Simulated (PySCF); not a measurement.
Input for PySCF (a single point on hydrogen peroxide in its planar trans form, a saddle point for the torsion; the equilibrium molecule is twisted about the O–O bond):
```python
from pyscf import gto, scf, dft

mol = gto.M(
    atom='''
O    -0.023120    0.709965   -0.012564
O     0.023120   -0.709965    0.012564
H     0.913898    0.942485   -0.032627
H    -0.913898   -0.942485    0.032627
''',
    basis='6-31g**',
    charge=0,
    spin=0,
    verbose=4,
)

mf = dft.RKS(mol)
mf.xc = 'b3lyp'
mf.kernel()
mf.analyze()
```

**Question.** Give the nuclear repulsion energy at the level B3LYP/6-31G** run with PySCF.

**Answer.** 37.3135 Eh

**Question.** Give the HOMO-LUMO gap at the level B3LYP/6-31G**.

**Answer.** 7.68 eV

**Question.** What is the computed HOMO energy (B3LYP/6-31G**)?

**Answer.** -6.45 eV
